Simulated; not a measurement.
Reactions of `CC[SiH2]N`.

Program: an electronic-structure code. Geometries: PBE0-D4/def2-TZVP. ΔE: electronic, gas phase. CCSD(T)/CBS is the MP2 limit (def2-TZVPP, def2-QZVPP) plus CCSD(T) − MP2 in def2-TZVPP, frozen cores. This one scheme is used for every species, atoms too. Functionals use def2-TZVPP. B3LYP here is the variant with VWN-RPA as its local correlation; programs differ in this. No spin–orbit coupling; open shells (•) take unrestricted orbitals. Spin–orbit coupling would lower the free atoms: a little for F. Elements past krypton have def2 core potentials. Bonds to As, Br, Ga, In, Se, Te are less sure, by a few kJ/mol each and by 10 to 20 or more in all where they break to atoms, as the def2 sets lack core-valence functions. Scalar relativity is left out up to krypton. Each species was taken in one conformer, which may not be the lowest.

| reaction | CCSD(T)/CBS(def2) (kJ/mol) |
| --- | --- |
| `CC[SiH2]N` + `[CH3][Ga]([F])[SiH3]` → `N[SiH2][Ga]([F])[SiH3]` + `CCC` | 27 |
| `CC[SiH2]N` + `COCS` → `COCSC` + `C[SiH2]N` | ? |
| `CC[SiH2]N` + SiH₄ → `CC[SiH2][SiH3]` + NH₃ | 45 |
| `CC[SiH2]N` + H₂Se → `CC[SiH2][SeH]` + NH₃ | -24 |
| `CC[SiH2]N` + `O=C(O)[SiH2][SeH]` → `CC[SiH2][SeH]` + `N[SiH2]C(=O)O` | -12 |
| `CC[SiH2]N` + `[SiH3]N[AsH2]` → `CC[SiH](N)[SiH3]` + `N[AsH2]` | ? |
| `CC[SiH2]N` + `OB(O)[TeH]` → `CC[Te]B(O)O` + `N[SiH3]` | ? |
| `CC[SiH2]N` + `C[SiH2]P` → `CC[SiH2]P` + `C[SiH2]N` | -1 |
| `CC[SiH2]N` + F• → `CC[SiH]N`• + H–F | -190 |
| `CC[SiH2]N` + `[Br][In]([Br])[Br]` → `CC[SiH2]Br` + `[NH2][In]([Br])[Br]` | 58 |

Fill in the missing values. (Best estimate.)

The program gave: `CC[SiH2]N` + `COCS` → `COCSC` + `C[SiH2]N`: -9.9 kJ/mol; `CC[SiH2]N` + `[SiH3]N[AsH2]` → `CC[SiH](N)[SiH3]` + `N[AsH2]`: +58.6 kJ/mol; `CC[SiH2]N` + `OB(O)[TeH]` → `CC[Te]B(O)O` + `N[SiH3]`: +19.5 kJ/mol.

Largest T1 diagnostic: 0.015, for `N[SiH2]C(=O)O`.

Wall times of runs on species here (2 to 16 atoms): PBE0-D4/def2-TZVPP single point (27 runs), 0.15 to 10 s each on 2 to 4 threads, plus one NVIDIA H100 GPU for 3 of the runs; PBE0-D4/def2-TZVP vibrational analysis (21 runs), 1.2 s to 7.3 min each on 2 to 4 threads, plus one NVIDIA H100 GPU for one of the runs. They ran on various AMD EPYC, Arm Neoverse and Intel Xeon processors (where recorded). Some hosts and some GPUs were shared, so the times are rough. The program was a development build.
